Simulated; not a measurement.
Starting geometry of a relaxation: SiF3(CH3), start shape: square pyramidal with the centre at the apex.

```xyz
8

Si     0.0000     0.8105     0.7490
F      1.5916     0.8105     0.0069
F      0.0000     2.4022     0.0069
F     -1.5916     0.8105     0.0069
C      0.0000    -0.9611    -0.0771
H      0.0000    -1.7251     0.7004
H     -0.8898    -1.0738    -0.6965
H      0.8898    -1.0738    -0.6965
```
Charge 0, spin multiplicity 1.

Method: PBE0/def2-TZVP, restricted.

After 16 energy evaluations the energy has fallen by 146.9 kcal/mol and the intended bonds are there, in a shape that is tetrahedral. The end point (C3v): first-order saddle, 134i cm⁻¹. The lowest imaginary mode moves mainly H7, H8, H6. The symmetry of the start probably held the run here.
Pushed off the saddle, the structure relaxes by a further 1.06 kcal/mol and now the bonds are those of the previous point, in a shape that is tetrahedral (now against before: another conformation, F–Si–C–H torsions 60° against 0/120°). The end point (C3v): minimum.

Final distances Si1–F2 1.579 Å, Si1–F3 1.579 Å, Si1–F4 1.579 Å, Si1–C5 1.828 Å; angles at Si1 107, 107, 107, 112, 112, 112°.

Bonds are judged by distance (1.2 times the sum of covalent radii, 1.32 for bridging hydrogen, 1.5 where pieces are held stiffly; atoms across a flat four-ring of two O, N, S or halogen bridges, and doubly bridged s-block atoms, are not joined).
